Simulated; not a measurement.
`C[O][Sn]([OH])([F])[F]` + `CCCCO` → `CCCC(C)O` + `[OH][Sn]([OH])([F])[F]`  (formal exchange of groups at a C–O bond)

Calculated with an electronic-structure code (gas phase, PBE0-D4/def2-TZVP geometries, no zero-point term in ΔE). CCSD(T)/CBS adds triple-zeta CCSD(T) − MP2 to the extrapolated MP2 energy (def2 sets, frozen cores). Elements past krypton have def2 core potentials. For Sn outer-core shells are correlated without core-valence functions, which leaves a few kJ/mol of doubt a bond. Each species was taken in one conformer, which may not be the lowest.

| species | CCSD(T)/CBS(def2) energy (Eh) |
| --- | --- |
| `C[O][Sn]([OH])([F])[F]` | -604.50811 |
| `CCCCO` | -233.40428 |
| `CCCC(C)O` | -272.67108 |
| `[OH][Sn]([OH])([F])[F]` | -565.27042 |

Work out ΔE.

ΔE = (-272.67108) + (-565.27042) − (-604.50811) − (-233.40428) = -0.02911 Eh = -18.3 kcal/mol.

Largest T1 diagnostic among the species: 0.015.

In def2-TZVPP, CCSD(T) changes the Hartree–Fock value by −3.6 kcal/mol (the triples alone add −0.3 kcal/mol) and MP2 changes it by −5.1 kcal/mol. At CCSD(T), def2-SVP lies +2.4 kcal/mol from the extrapolated value and def2-TZVPP +0.4 kcal/mol. Leaving LDA and LC-ωPBE aside and taking each functional with its dispersion term where it has one, the values, not all of them listed here, spread over 3.0 kcal/mol, from PBE-QIDH to BLYP-D4. LDA lies −3.1 kcal/mol from PBE without D4.

Wall times of runs on species here: PBE0-D4/def2-TZVP vibrational analysis (3 runs), 58 s to 3.7 min each. They ran on 2 to 4 threads of various AMD EPYC, Arm Neoverse and Intel Xeon processors, plus one NVIDIA H100 GPU for one of the runs. Shared hosts and GPUs; development build.
